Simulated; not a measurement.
H₈Ga₂N₂, singlet, geometry from GFN2-xTB (such geometries of metal compounds can be far from the true shape); PBE0/def2-SV(P).

The input:
Input:
```yaml
crystal:
  periodic: [false, false, false]
  atoms:
    - {symbol: Ga, position_ang: [1.43325674, -0.04914120, -0.01242721]}
    - {symbol: Ga, position_ang: [-1.43330578, 0.04905814, 0.00469389]}
    - {symbol: N, position_ang: [0.04892703, 1.42856293, -0.00184163]}
    - {symbol: H, position_ang: [0.06542587, 2.05140408, -0.81181597]}
    - {symbol: H, position_ang: [0.07482363, 2.04206859, 0.81518357]}
    - {symbol: H, position_ang: [2.19582426, -0.06052477, 1.32822993]}
    - {symbol: H, position_ang: [2.14622730, -0.08849423, -1.37917965]}
    - {symbol: N, position_ang: [-0.04875191, -1.42826630, 0.02946082]}
    - {symbol: H, position_ang: [-0.07543448, -2.06835750, -0.76667550]}
    - {symbol: H, position_ang: [-0.06420360, -2.02407951, 0.85973660]}
    - {symbol: H, position_ang: [-2.17881498, 0.08933648, 1.35435831]}
    - {symbol: H, position_ang: [-2.16355380, 0.05914519, -1.35343865]}
basis:
  gaussian:
    orbitals: def2-SV_P_.json
hamiltonian:
  xc: pbe0
```
The basis file holds def2-SV(P) in the JSON format of the Basis Set Exchange.

The log (banner, timings and long lists left out):

```
Functional definition: PBE0
1174 factors; integrals over basis functions are off by at most 4.1e-4 eV
mean field evaluation 1: about -107826.0234 eV, gradient 6.9e1 eV
mean field evaluation 2: about -107814.2685 eV, gradient 9.9e1 eV
mean field evaluation 4: about -107834.8602 eV, gradient 2.7e0 eV
mean field evaluation 8: about -107834.9885 eV, gradient 8.4e-2 eV
mean field evaluation 16: about -107834.9885 eV, gradient 2.8e-5 eV
mean field -107834.98852614 eV, -3962.8627351551 hartree, gradient 2.1e-5 eV, S^2 0.000000; 0 other end points of the search recorded, 0 dependent functions left out
reference -107834.98856153 eV, -3962.8627364557 hartree; 42, 42 occupied and 66, 66 virtual orbitals, 1174 factors
Total energy: -107834.98856153 eV, -3962.8627364557 hartree
```
